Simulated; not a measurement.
Cs I, 55 electrons, occupied as [Xe] 6s1.

All-electron calculation, Dirac Kohn-Sham, exchange-only PBE, spin-unpolarised, spherical densities, finite nucleus; Fermi nuclear charge, rms radius 4.8041 fm. Program: a radial shooting solver on a logarithmic mesh with Libxc functionals.

Energy parts (hartree):
total: -7787.0313
kinetic: 8294.7757
electron-nucleus: -18940.3598
Hartree: 3048.2315
exchange: -189.6787

Orbitals (lengths in bohr, moments of r in powers of bohr; r(max) is where P^2 peaks):
orbital  occ.  eigenvalue (hartree)   <1/r>      <r^2>   r(max)
1s1/2       2             -1314.478   59.40  0.0009251  0.01678
2s1/2       2             -206.0797   13.92    0.01477  0.09503
2p1/2       2             -193.8821   13.90    0.01089  0.07270
2p3/2       4             -180.9348   12.73    0.01216  0.07767
3s1/2       2             -42.80056   4.988     0.1021   0.2727
3p1/2       2             -37.70417   4.900    0.09689   0.2592
3p3/2       4             -35.22342   4.611     0.1047   0.2702
3d3/2       4             -26.26560   4.470    0.08711   0.2186
3d5/2       6             -25.73884   4.396    0.08937   0.2217
4s1/2       2              -8.03846   2.035     0.5452   0.6429
4p1/2       2              -6.20995   1.927     0.5915   0.6567
4p3/2       4              -5.70354   1.833     0.6375   0.6809
4d3/2       4              -2.73109   1.598     0.8050   0.7163
4d5/2       6              -2.64713   1.575     0.8253   0.7245
5s1/2       2              -0.94340  0.7561      3.435    1.544
5p1/2       2              -0.50165  0.6432      4.738    1.730
5p3/2       4              -0.44222  0.6089      5.237    1.807
6s1/2       1              -0.06303  0.2133      40.20    4.769
6p1/2       0              -0.02010  0.1384      94.01    7.210
6p3/2       0              -0.01825  0.1317      102.6    7.669

The highest occupied level is 6s1/2 at -1.715 eV. The electron density at the nucleus is 2.962e+05 e/bohr^3.

Cost: the run behind this needed 0.13 s on one thread (processor not recorded).
